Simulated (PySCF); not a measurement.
C2H5ClO2Si.
Atom-mapped SMILES: `[OH:1][Si@@H:2]1[O:3][CH2:4][C@H:5]1[Cl:6]` (hydrogens: H7 on O1; H8 on Si2; H9, H10 on C4; H11 on C5)

Method: PBE0-D3(BJ)/def2-SVP geometry optimisation, gas phase (PySCF); density fitting, grid level 1; the optimiser is geomeTRIC in internal coordinates, started from a GFN2-xTB structure.

Step 0: E = -26625.9697 eV
```
atom  x, y, z in Å  |  force x, y, z in eV/Å
O1      0.8027    0.6661   -0.9221    0.911   0.272  -0.525
Si2    -0.4285    0.5872    0.1149   -1.440   0.027  -0.227
O3     -0.8167   -0.9395    0.6230    0.448  -1.173   0.591
C4     -2.2219   -0.8777    0.3644    0.747   0.189  -0.044
C5     -2.2738    0.4322   -0.4222   -0.111   0.333   0.162
Cl6    -3.4572    1.5978    0.1997   -0.126   0.303   0.079
H7      1.0167   -0.0447   -1.5243   -0.063  -0.198  -0.178
H8     -0.1447    1.5833    1.1220    0.137   0.528   0.503
H9     -2.7672   -0.8301    1.3069   -0.371   0.060   0.246
H10    -2.5253   -1.7650   -0.1920   -0.219  -0.297  -0.227
H11    -2.5085    0.2871   -1.4754    0.086  -0.043  -0.381
```

Step 1: E = -26626.0754 eV
```
atom  x, y, z in Å  |  force x, y, z in eV/Å
O1      0.8104    0.6591   -0.9254   -0.024   0.015  -0.002
Si2    -0.4467    0.5886    0.1369    0.028  -0.108  -0.025
O3     -0.7957   -0.9693    0.6933   -0.003   0.101  -0.024
C4     -2.1920   -0.8932    0.3731   -0.090  -0.081   0.086
C5     -2.2567    0.4299   -0.4162   -0.088   0.103  -0.020
Cl6    -3.4338    1.6365    0.1792    0.127  -0.115  -0.034
H7      0.8953   -0.0365   -1.5852   -0.036   0.013   0.025
H8     -0.1471    1.6186    1.1535    0.010   0.028   0.012
H9     -2.8106   -0.8435    1.2858    0.021  -0.008  -0.033
H10    -2.5000   -1.7780   -0.2113    0.028   0.034   0.005
H11    -2.4474    0.2843   -1.4888    0.027   0.018   0.009
```

Problem. Estimate the geometry and energy of step 2. (The exact step hangs on the optimiser's Hessian estimate; all steps are aligned on step 1, rigid shifts and turns removed.)

Solution. E = -26626.0771 eV, largest force 0.072 eV/Å
```
atom  x, y, z in Å  |  force x, y, z in eV/Å
O1      0.8054    0.6604   -0.9272    0.008   0.017  -0.002
Si2    -0.4462    0.5878    0.1395   -0.005  -0.047   0.017
O3     -0.7978   -0.9669    0.6983    0.017   0.030   0.019
C4     -2.1938   -0.8949    0.3748   -0.011  -0.017   0.004
C5     -2.2534    0.4288   -0.4166   -0.057   0.043  -0.011
Cl6    -3.4238    1.6336    0.1770    0.027  -0.019   0.000
H7      0.8806   -0.0353   -1.5872   -0.016  -0.007  -0.006
H8     -0.1460    1.6215    1.1545    0.007   0.002  -0.004
H9     -2.8154   -0.8466    1.2841    0.005   0.002  -0.005
H10    -2.4962   -1.7787   -0.2119    0.013   0.002  -0.006
H11    -2.4377    0.2868   -1.4903    0.012  -0.005  -0.005
```

The energy changes by -0.0017 eV. The first-order estimate −F·Δx gives -0.0030 eV and the mean of the old and new forces, exact on a quadratic surface, -0.0019 eV. The step makes an angle of 68° with the force vector and moves no atom by more than 0.015 Å.

What follows is the cost of the whole optimisation. Hardware: an Intel Xeon Platinum 8488C with one thread, shared host with 192 logical CPUs at a one-minute load of 81. Cost: 30 s, 0.54 GiB resident at most.
